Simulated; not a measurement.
Reaction (formal exchange of groups at the Sn–N bond): `C[CH](C)[Sn][NH2]` + propane → `C[CH](C)[Sn][CH](C)C` + NH₃

Gas-phase electronic energies from the program, PBE0-D4/def2-TZVP geometries. CBS: MP2 limit from def2 TZ/QZ plus the TZ coupled-cluster correction, frozen cores. This one scheme is used for every species. Elements past krypton have def2 core potentials. For Sn outer-core shells are correlated without core-valence functions, which leaves a few kJ/mol of doubt a bond. Each species was taken in one conformer, which may not be the lowest.

```json
{"species": "`C[CH](C)[Sn][NH2]`", "MP2/def2-SVP energy (Eh)": "-387.21399"}
{"species": "`CCC`", "MP2/def2-SVP energy (Eh)": "-118.62702"}
{"species": "`C[CH](C)[Sn][CH](C)C`", "MP2/def2-SVP energy (Eh)": "-449.47057"}
{"species": "NH₃", "MP2/def2-SVP energy (Eh)": "-56.33509"}
```

(1) Work out ΔE.

Largest T1 diagnostic among the species: 0.015.

Answers

(1) ΔE = (-449.47057) + (-56.33509) − (-387.21399) − (-118.62702) = 0.03535 Eh = +22.2 kcal/mol. CCSD(T)/CBS gives +20.3 kcal/mol.

Leaving LDA and LC-ωPBE aside and taking each functional with its dispersion term where it has one, the values, not all of them listed here, spread over 3.2 kcal/mol, from revPBE-D4 to B2PLYP. LDA lies −1.2 kcal/mol from PBE without D4. The D4 term adds −3.2 kcal/mol with B3LYP and −1.9 kcal/mol with PBE0; it sums over pairs of atoms, weighted by their polarisabilities, and B3LYP, whose exchange is more repulsive, gets the larger term. From BLYP to BHLYP (50 % exact exchange), in def2-TZVPP and without D4, ΔE moves by −1.3 kcal/mol.

B3LYP here is the variant with VWN-RPA as its local correlation; programs differ in this.

Wall-clock times of runs on species here (4 to 21 atoms): revPBE-D4/def2-TZVPP single point (4 runs), 0.56 to 4.7 s each on 2 to 4 threads, plus one NVIDIA H100 GPU for one of the runs; PBE0-D4/def2-TZVP vibrational analysis (3 runs), 7.5 s to 5.3 min each on 2 to 4 threads. They ran on AMD EPYC 7R13 or Arm Neoverse V2 (where recorded). Some hosts and some GPUs were shared, so the times are rough. The program was a development build.
